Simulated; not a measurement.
A set of 12 reactions (bond dissociation), with CCSD(T)/CBS values in kJ/mol:

```csv
reaction,ΔE
`CN[Si](O)(F)Cl` → `C[NH]`• + `O[Si](F)Cl`•,480.1
`N#[C][Ge]([F])([F])[Cl]` → Cl• + `N#[C][Ge]([F])[F]`•,425.7
`[OH][GeH2][SH]` → H• + `[OH][GeH2][S]`•,398.6
`O=C=[N][Al]([Cl])[Cl]` → `[Cl][Al][Cl]`• + `[N]=C=O`•,521.7
`[NH2][SnH]([NH2])[NH2]` → H• + `[NH2][Sn]([NH2])[NH2]`•,318.5
`C[SiH2][S][SbH2]` → `C[SiH2][S]`• + `[SbH2]`•,272.5
`[SnH4]` → H• + `[SnH3]`•,341.8
`C[SiH2][SiH2][SeH]` → `C[SiH2]`• + `[SiH2][SeH]`•,333.0
`C[SiH](F)Br` → `[CH3]`• + `F[SiH]Br`•,416.4
`BBCC` → `[BH]CC`• + `[BH2]`•,446.9
`O=C=[N][InH][Cl]` → `[Cl][InH]`• + `[N]=C=O`•,396.4
`C[CH](C)[Mg][Cl]` → `C[CH]C`• + `[Mg][Cl]`•,241.6
```

Calculated with an electronic-structure code (gas phase, PBE0-D4/def2-TZVP geometries, no zero-point term in ΔE). CCSD(T)/CBS adds triple-zeta CCSD(T) − MP2 to the extrapolated MP2 energy (def2 sets, frozen cores). This one scheme is used for every species, atoms too. DFT in def2-TZVPP. B3LYP here is the variant with VWN-RPA as its local correlation; programs differ in this. No spin–orbit coupling; open shells (•) take unrestricted orbitals. Spin–orbit coupling would lower the free atoms: a little for Cl. def2 core potentials past Kr. For Br, Ge, In, Mg, Sb, Se, Sn outer-core shells are correlated without core-valence functions, so the limit isn't a true one: a few kJ/mol of doubt a bond, and 10 to 20 or more in all where bonds break to atoms. Scalar relativity is left out up to krypton. One conformer a species, not always the lowest.

**Question.** Give the mean, mean absolute and largest difference (level minus CCSD(T)/CBS, kJ/mol) for: r2SCAN-D4, ωB97X-V, PBE, r2SCAN, B3LYP, SCS-MP2/def2-TZVPP, CCSD/def2-TZVPP, CCSD(T)/def2-TZVPP, HF/def2-QZVPP, MP2/def2-QZVPP, SCS-MP2/def2-QZVPP, HF/CBS(def2), MP2/CBS(def2), CCSD/CBS(def2). (Estimate.)

**Answer.** The calculation gave: 
```
             level    mean  mean absolute  largest
         r2SCAN-D4   -29.7           29.7    -53.1
           ωB97X-V    -6.0            7.8    -21.0
               PBE   -30.8           30.8    -50.3
            r2SCAN   -31.4           31.4    -54.9
             B3LYP   -35.4           35.4    -53.1
SCS-MP2/def2-TZVPP    -0.4           10.3     28.7
   CCSD/def2-TZVPP   -19.7           19.7    -37.3
CCSD(T)/def2-TZVPP   -12.7           12.7    -22.9
     HF/def2-QZVPP  -112.5          112.5   -147.4
    MP2/def2-QZVPP     9.8           15.4     49.8
SCS-MP2/def2-QZVPP     7.6            9.0     37.7
      HF/CBS(def2)  -112.5          112.5   -147.5
     MP2/CBS(def2)    15.3           18.5     56.6
    CCSD/CBS(def2)    -7.0            7.4    -14.4
```

The largest T1 diagnostic in the set is 0.026, for `[N]=C=O`• (customary mark 0.045).

CCSD(T)/CBS is a level of theory with its own doubt, and the functionals carry their triple-zeta basis error, so these figures describe this set and don't rank the functionals.

Wall-clock times of runs on species here (2 to 12 atoms): PBE0-D4/def2-TZVPP single point (31 runs), 0.35 to 16 s each on 2 to 4 threads; r2SCAN-D4/def2-TZVPP single point (31 runs), 0.9 to 27 s each on 2 to 4 threads; CCSD(T)/def2-QZVPP single point (8 runs), 3.9 to 88 s each on 2 threads, plus one NVIDIA H100 GPU for 2 of the runs; MP2/def2-QZVPP single point (23 runs), 3.8 to 72 s each on 2 to 4 threads, plus one NVIDIA H100 GPU for one of the runs; CCSD(T)/def2-TZVPP single point (31 runs), 1.1 s to 6.4 min each on 2 to 4 threads, plus one NVIDIA H100 GPU for 3 of the runs; PBE0-D4/def2-TZVP vibrational analysis (27 runs), 1.7 s to 3.2 min each on 2 to 4 threads. They ran on various AMD EPYC, Arm Neoverse and Intel Xeon processors (where recorded). Some hosts and some GPUs were shared, so the times are rough. The program was a development build.
